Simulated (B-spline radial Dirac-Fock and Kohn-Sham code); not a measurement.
# Fm⁶⁺: scattering cross sections and density moments

System: fermium as Fm⁶⁺ in the configuration [Rn] 5f8.

The run's input, task.json:

```json
{"items": [{
  "Z": 100,
  "q": 6,
  "cfg": [[1, 0, 2], [2, 0, 2], [2, 1, 6], [3, 0, 2], [3, 1, 6], [3, 2, 10], [4, 0, 2], [4, 1, 6], [4, 2, 10], [4, 3, 14], [5, 0, 2], [5, 1, 6], [5, 2, 10], [5, 3, 8], [6, 0, 2], [6, 1, 6]],
  "A": 257,
  "rrms": 5.8852,
  "do": ["scatter"],
  "s": [0.0, 0.08, 0.1, 0.13, 0.16, 0.2, 0.24, 0.3, 0.38, 0.47, 0.58, 0.72, 0.89, 1.11, 1.38, 1.71, 2.12, 2.64, 3.27, 4.07, 5.05, 6.27, 7.79],
  "pz": [0, 0.1, 0.2, 0.3, 0.4, 0.5, 0.6, 0.8, 1.0, 1.2, 1.4, 1.6, 1.8, 2.0, 2.5, 3.0, 4.0, 5.0, 7.0, 10.0, 15.0, 20.0, 30.0, 40.0, 60.0, 100.0],
  "hv_scatter": [2000, 5000, 8047.8, 10000, 17479.3, 20000, 30000, 50000]
}]}
```

Command: `python xray_run.py task.json out`

Calculated with an atomic code on a B-spline grid, using Dirac-Fock orbitals of the configuration average with a finite nucleus.

| Property | Result |
| --- | --- |
| Sum of ⟨r⟩ | 43.44 bohr |
| Sum of ⟨r²⟩ | 38.81 bohr² |
| Sum of ⟨1/r⟩ | 917.18 per bohr |
| Langevin diamagnetic susceptibility | -30.7 × 10⁻⁶ cm³/mol |
| Lamb shielding (α²/3)Σ⟨1/r⟩ | 16280 ppm |

Coherent scattering is the Thomson cross section weighted by f₀², without anomalous dispersion; incoherent scattering is Klein-Nishina weighted by S. The Lamb formula is the non-relativistic shielding expression. Electron correlation is left out.

```csv
hν (keV),coherent (b),incoherent (b),incoherent per electron (b)
2,5457,2.070,0.0220
5,4128,7.463,0.0794
8.0478,3063,12.20,0.130
10,2583,14.76,0.157
17.4793,1508,22.34,0.238
20,1294,24.23,0.258
30,770.4,29.44,0.313
50,375.4,34.80,0.370
```
